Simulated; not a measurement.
Sg IV, 103 electrons, occupied as [Rn] 5f14 6d3.

All-electron calculation, scalar-relativistic Kohn-Sham, BLYP, spin-polarised, spherical densities, finite nucleus; open shells are filled with parallel spins first (spin-orbit coupling, left out, can overturn this in heavy ions); Fermi nuclear charge, rms radius 5.97 fm (estimated from 0.836 A^(1/3) + 0.57 fm). Program: a radial shooting solver on a logarithmic mesh with Libxc functionals.

Energy parts (eV):
| part | energy |
|---|---|
| total | -1100811.47 |
| kinetic | 1394596.77 |
| electron-nucleus | -2875063.33 |
| Hartree | 396386.48 |
| exchange-correlation | -16731.39 |

Orbitals (lengths in bohr, moments of r in powers of bohr):
\begin{tabular}{lrrrr}
orbital & occ. & eigenvalue (eV) & <1/r> & <r> \\ \hline
1s down & 1 & -165740.6 & 163.2 & 0.01087 \\
1s up & 1 & -165740.6 & 163.2 & 0.01087 \\
2s up & 1 & -32875.35 & 38.56 & 0.04558 \\
2s down & 1 & -32875.28 & 38.56 & 0.04558 \\
2p up & 3 & -25633.05 & 29.09 & 0.04465 \\
2p down & 3 & -25632.98 & 29.09 & 0.04465 \\
3s up & 1 & -8686.533 & 13.93 & 0.1184 \\
3s down & 1 & -8686.512 & 13.93 & 0.1184 \\
3p up & 3 & -6736.365 & 11.35 & 0.1262 \\
3p down & 3 & -6736.343 & 11.35 & 0.1262 \\
3d up & 5 & -5408.117 & 10.31 & 0.1159 \\
3d down & 5 & -5408.070 & 10.31 & 0.1159 \\
4s up & 1 & -2415.941 & 6.108 & 0.2530 \\
4s down & 1 & -2415.882 & 6.108 & 0.2530 \\
4p up & 3 & -1783.170 & 5.115 & 0.2796 \\
4p down & 3 & -1783.118 & 5.115 & 0.2796 \\
4d up & 5 & -1277.058 & 4.596 & 0.2887 \\
4d down & 5 & -1276.995 & 4.596 & 0.2886 \\
4f up & 7 & -785.5996 & 4.250 & 0.2762 \\
4f down & 7 & -785.5403 & 4.250 & 0.2762 \\
5s up & 1 & -606.6885 & 2.866 & 0.5058 \\
5s down & 1 & -606.5425 & 2.866 & 0.5058 \\
5p up & 3 & -399.7737 & 2.390 & 0.5793 \\
5p down & 3 & -399.6490 & 2.390 & 0.5793 \\
5d up & 5 & -220.9651 & 2.023 & 0.6616 \\
5d down & 5 & -220.8434 & 2.024 & 0.6614 \\
6s up & 1 & -118.5491 & 1.243 & 1.081 \\
6s down & 1 & -117.8300 & 1.249 & 1.077 \\
6p up & 3 & -68.3528 & 0.9529 & 1.362 \\
6p down & 3 & -66.9787 & 0.9608 & 1.354 \\
5f up & 7 & -57.5016 & 1.520 & 0.8628 \\
5f down & 7 & -57.1376 & 1.527 & 0.8574 \\
6d up & 3 & -29.8186 & 0.6376 & 1.977 \\
6d down & 0 & -28.0649 & 0.6332 & 2.001 \\
\end{tabular}

The highest occupied level is 6d up at -29.819 eV. The density falls to 0.001 e/bohr^3 at r = 3.63 bohr. Spin moment in Bohr magnetons: 3. Summed over all electrons, <r^2> = 51.59 bohr^2, which gives a Langevin (diamagnetic) susceptibility term of -40.9 x 10^-6 cm^3/mol. The electron density at the nucleus is 2.342e+07 e/bohr^3 (large components only).

Time and hardware: the run behind this took 0.46 s (wall time) on one thread (processor not recorded).
